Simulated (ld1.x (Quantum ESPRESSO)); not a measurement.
Building the TM potential for Ra (LDA (PZ), scalar-relativistic).

ld1.x (Quantum ESPRESSO) 7.5 input, shortened:

```
&input
   title='Ra', zed=88., rel=1, dft='PZ', iswitch=3,
   config='[Rn] 6d0 7s1.5 7p0'
 /
 &inputp
   pseudotype=2, tm=.true., lloc=2,
   nlcc=.true., new_core_ps=.true., rcore=2.35
 /
3
7S  1  0   1.50   0.00  2.95  2.95  0.0
6P  2  1   6.00   0.00  3.35  3.35  0.0
6D  3  2   0.00   0.00  4.10  4.10  0.0
 &test
   configts(1)='6p6 6d0 7s1.5 7p0'
 /
```

What the tests gave:

- Cutoffs needed: 8 Ry and 25 Ry (the cutoffs (Ry, on a coarse ladder) from which the occupation-weighted sum of valence levels, in a spherical-Bessel basis at the reference potential, stays within 10 and 1 mRy of its value at 400 Ry)
- Ghost test: ghost state, extra bound levels that the all-electron valence spectrum of the same l lacks: s at -7.3 eV; a true bound ghost makes a file unfit for plane-wave use (spherical-Bessel basis up to 400 Ry, 20 bohr box)
- Configuration tests: 2 of 9 tests not solved or not reliable; not counted: 6p6 6d0 7s2 7p0 (solver errors, printed error -383 eV); 6p6 6d1 7s1 7p0 (solver errors, printed error -385 eV)

Generation and tests took about 2.6 s on one core of a shared server CPU.
